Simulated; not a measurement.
The numbers below are computed, except where a source is named.
Coulomb parameter of the 6d shell of the hassium ion Hs+ in the model configuration [Rn] 5f14 6d6 7s1, as a second difference U = [E(n + 0.5) + E(n - 0.5) - 2 E(n)] / (0.5)^2 with all orbitals relaxed. "Bare": the charge of the atom changes with n. "Screened": the 7s shell takes up the change at fixed total charge, which measures U(6d,6d) + U(7s,7s) - 2 U(6d,7s). Code: a radial shooting solver on a logarithmic mesh with Libxc functionals. Model: scalar-relativistic Kohn-Sham, PBE, spin-unpolarised, spherical densities, finite nucleus; Fermi nuclear charge, rms radius 5.97 fm (estimated from 0.836 A^(1/3) + 0.57 fm).

case,configuration,E - E(n) (eV)
start,[Rn] 5f14 6d6 7s1,0.000
bare +0.5,[Rn] 5f14 6d6.5 7s1,-5.378
bare -0.5,[Rn] 5f14 6d5.5 7s1,7.720
screened +0.5,[Rn] 5f14 6d6.5 7s0.5,1.026
screened -0.5,[Rn] 5f14 6d5.5 7s1.5,-0.929

U(bare) = 9.367 eV, U(screened by 7s) = 0.390 eV, against the Slater integral F0(6d,6d) = 12.365 eV with frozen orbitals.

Timing: 5 timed runs behind this took 0.18 to 0.21 s of wall time each (median 0.2 s), on one thread of Arm Neoverse V2. The hosts were shared, so the times are rough.
